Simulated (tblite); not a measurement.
Species: C3H11PSSi2.
Geometry (GFN2-xTB, Å), atoms numbered from 1 in this order:
```
atom  x, y, z in Å
C1    -2.0170    2.2451   -0.1878
S2    -0.6160    1.3384    0.5460
C3    -0.6090   -0.1926   -0.3322
Si4   -2.2283   -0.9038   -1.0157
C5     0.5496   -0.8598   -0.4011
Si6    2.1804   -0.2379    0.2888
P7     3.6464   -1.8791   -0.1596
H8    -2.0076    3.2255    0.2787
H9    -1.8663    2.3432   -1.2578
H10   -2.9536    1.7410    0.0273
H11   -1.9590   -2.2847   -1.4044
H12   -3.2533   -0.8435    0.0284
H13   -2.6610   -0.1225   -2.1782
H14    0.5377   -1.8327   -0.8790
H15    2.5414    1.0454   -0.3322
H16    2.1648   -0.0698    1.7471
H17    3.7866   -1.5691   -1.4984
H18    4.7555   -1.1370    0.1889
```

Method: GFN2-xTB as coded in tblite; computed harmonic values from a numerical Hessian at the method's own geometry, unscaled. This tight-binding method is rough: wavenumbers can miss measured ones by several per cent, in bad cases by 10 to 20. Modes of hydrogen on phosphorus and silicon can be 10 to 20 % off. One conformer, not necessarily the lowest.

Harmonic wavenumbers (cm⁻¹): 29.3, 48.0, 73.7, 91.7, 120.5, 131.5, 145.3, 167.7, 203.9, 234.5, 328.1, 364.1, 435.3, 488.7, 523.8, 561.7, 564.9, 575.0, 648.8, 684.5, 708.4, 720.3, 766.2, 775.0, 778.3, 779.9, 791.3, 805.8, 896.6, 930.2, 957.7, 1151.6, 1225.3, 1310.5, 1442.6, 1448.6, 1567.2, 2179.3, 2205.5, 2242.5, 2256.2, 2297.8, 2317.7, 2410.0, 3015.4, 3033.9, 3042.2, 3054.0.

A = 2158, B = 538.6, C = 442.3 MHz; mass 165.986 u (most abundant isotopes); point group C1, symmetry number 1.

Q: What is the zero-point energy?

A: Half the sum of the wavenumbers: 25766 cm⁻¹ = 73.67 kcal/mol.

Q: Entropy at 400 K, 1 bar (ideal gas, RRHO, classical rotation)?

A: Translation 42.71, rotation 31.69, vibration 55.62: S = 130.0 cal/(mol K).

Q: And Cp and H(400 K) − H(0)?

A: Cp = 56.20 cal/(mol K), of which vibrations give 48.25 (their classical limit is 48 R = 95.4); H(400 K) − H(0) = 14.00 kcal/mol without the zero-point energy, 10.82 from vibrations.

Q: Blend soft modes into free rotors: weight 1/[1 + (100 cm⁻¹/ν̃)⁴] for the oscillator and the rest for a rotor with moment μB/(μ + B), μ = h/(8π²ν), B = 10⁻⁴⁴ kg m². What vibrational entropy results?

A: 50.01 cal/(mol K) in place of 55.62, which changes −T·S at 400 K by +2.24 kcal/mol.

Q: What must be added to the electronic energy to get the Gibbs energy at 400 K and 1 bar?

A: ZPE + [H(400 K) − H(0)] − T·S = 73.67 + 14.00 − 52.01 = 35.66 kcal/mol.

Hindered rotation and anharmonicity are outside this model. Other conformers, if any are populated, would add a mixing term that is left out. The structure is chiral; the term R ln 2 for an equal mix with its mirror image is left out.

A run of the GFN2-xTB harmonic vibrations calculation behind this (18 atoms in its input) took 0.91 s on one thread of Intel Xeon Platinum 8488C. The host was shared with other jobs.
